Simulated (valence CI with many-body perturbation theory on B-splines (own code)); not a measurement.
Results of a calculation; reference values are marked as such.
## Run record, Lr90+

Method: configuration interaction combined with many-body perturbation theory (CI+MBPT): three valence electrons over a frozen Dirac-Fock core [Ne], radial functions for each j: 6 s, 6 p, 5 d, 3 f, 1 g, with the one-electron correlation potential Σ1 (screened to all orders), the two-electron term Σ2, the three-electron term Σ3, Breit, model QED; selected single and double excitations, second order for the rest, scaled by the run's own slope (own B-spline code, finite nucleus).

Command, and the settings that its task file holds:

```sh
python run_cv.py task.json out
```

```
atom Lr  Z=103  mass_number=266  rms_radius_fm=5.9465
core [Ne]
valence 3s2 3p1
avg = 1
basis = S
breit = 1
cap = 10000
capref = 1200
cscale = 1
de = 0.0
dress = 0
eps = 1e-06
extrap = 1
h = 0.27
hh = 1
l2 = 3
lcore = 6
maxit = 60
n2 = 5
natural = 1
nlev = 20
nno = [3, 3, 3, 2, 1]
nroot = 26
nsp = [3, 3, 2, 1, 0]
pt2 = 1
qed = 1
rpa = 1
s1 = 1
s2 = 1
s3 = 1
screen = 1
tol = 2e-05
whole = 1
```

It took 23 s on 1 thread of Intel(R) Xeon(R) Platinum 8175M CPU @ 2.50GHz (Skylake/Cascade Lake), on a shared host.

Log. The first blocks belong to the next ion, which gives the ionisation energy. Fields: 2J, parity (1 odd), roots, reference size, generating configurations, candidates as configurations/state functions, variational space P, stored matrix elements, Davidson steps; e2 is the range of second-order energies in hartree. The first line gives the box (bohr), its intervals, the orbitals and the steps of their self-consistent field. Window is the range of levels sought, series limit the energy at which the first omitted orbital would enter, core excitation an estimate of the first excitation out of the core, left out the lowest levels not solved, and shifts from estimates the range by which levels moved from their first estimate, all in cm⁻¹.

```
rmax 0.9 intervals 52 orbitals 36 references ['3s2 3p', '3s2 3d', '3s 3p2', '3s 3p 3d', '3p3'] scf 2 t 1.6
2J=0 par=0 roots 2 ref 15 generators 2 cand 92/92 P 100/100 nnz 0 it 0
2J=0 par=0 roots 2 ref 15 generators 2 cand 7/7 P 105/105 nnz 0 it 0
   second order: generators 4 cand 2/2 e2 -0.00000 -0.00000
reference levels 433, estimated 88, window 32755473 1/cm; series limit 87046701, core excitation 128964689
2J=1 par=1 roots 3 ref 37 generators 4 cand 40/49 P 1079/1605 nnz 0 it 1
2J=1 par=1 roots 3 ref 37 generators 5 cand 71/106 P 1079/1605 nnz 0 it 2
   second order: generators 9 cand 71/106 e2 -0.00001 -0.00000
2J=1 par=0 roots 4 ref 41 generators 6 cand 91/111 P 1073/1604 nnz 0 it 1
2J=1 par=0 roots 4 ref 41 generators 8 cand 91/111 P 1073/1604 nnz 0 it 2
   second order: generators 9 cand 91/111 e2 -0.00001 -0.00000
2J=3 par=1 roots 6 ref 60 generators 7 cand 137/281 P 1238/2559 nnz 1.1e+06 it 2
2J=3 par=1 roots 6 ref 60 generators 10 cand 137/281 P 1238/2559 nnz 1.1e+06 it 2
   second order: generators 13 cand 137/281 e2 -0.00002 -0.00001
2J=3 par=0 roots 6 ref 65 generators 6 cand 81/148 P 1241/2563 nnz 1.1e+06 it 2
2J=3 par=0 roots 6 ref 65 generators 10 cand 135/261 P 1241/2563 nnz 1.1e+06 it 1
   second order: generators 12 cand 135/261 e2 -0.00002 -0.00000
2J=5 par=0 roots 5 ref 63 generators 7 cand 232/540 P 1159/2563 nnz 1.1e+06 it 2
2J=5 par=0 roots 5 ref 63 generators 9 cand 232/540 P 1166/2579 nnz 1.1e+06 it 3
   second order: generators 11 cand 225/524 e2 -0.00007 -0.00003
2J=5 par=1 roots 4 ref 55 generators 5 cand 223/537 P 1147/2555 nnz 1.1e+06 it 2
2J=5 par=1 roots 4 ref 55 generators 6 cand 223/537 P 1151/2569 nnz 1.1e+06 it 4
   second order: generators 9 cand 219/523 e2 -0.00005 -0.00003
2J=7 par=1 roots 2 ref 36 generators 3 cand 186/428 P 1014/2228 nnz 0 it 1
2J=7 par=1 roots 2 ref 36 generators 4 cand 186/428 P 1014/2228 nnz 0 it 2
   second order: generators 4 cand 186/428 e2 -0.00003 -0.00002
left out: unestimated 50987140, estimated 35483069, shifts from estimates -0 to 0
operators 1.6
```

The Davidson iterations converged.

The last digits are not significant, and no measured levels were compared; by estimate large intervals hold to a few tenths of a per cent, small ones and those within an open d or f shell to about a per cent.

```
Valence energy                            : -1759.087 hartree
Ionisation energy                         : 15576 eV (NIST: 15600 ± 300 eV (theoretical))
Reference configurations for the orbitals : 3s2 3p, 3s2 3d, 3s 3p2, 3s 3p 3d, 3p3
Radial orbitals                           : 36
Box radius                                : 0.9262 bohr
Largest variational space                 : 2579
Lowest levels                             : (3s^2 3p1/2) J=1/2 0.0, (3s 3p1/2^2) J=1/2 295.1, (3s^2 3p3/2) J=3/2 1900.2, (3s 3p1/2 3p3/2) J=3/2 [a] 2144.2, (3s 3p1/2 3p3/2) J=5/2 2173.4, (3s 3p1/2 3p3/2) J=3/2 [b] 2194.9, (3s 3p1/2 3p3/2) J=1/2 2219.9, (3s^2 3d3/2) J=3/2 2269.2, (3s 3p1/2 3d3/2) J=3/2 [a] 2461.9, (3s 3p1/2 3d3/2) J=5/2 2493.5, (3p1/2^2 3p3/2) J=3/2 2496.4, (3s 3p1/2 3d3/2) J=1/2 2538.8, (3s 3p1/2 3d3/2) J=3/2 [b] 2561.6, (3s^2 3d5/2) J=5/2 2618.8 eV
```

Levels are named by their leading jj configuration (3d3/2^4 stands for four electrons in 3d with j = 3/2), which in mixed levels can hold well under half, so a name can repeat and another be missing. Letters in brackets count levels of one name in rising energy.
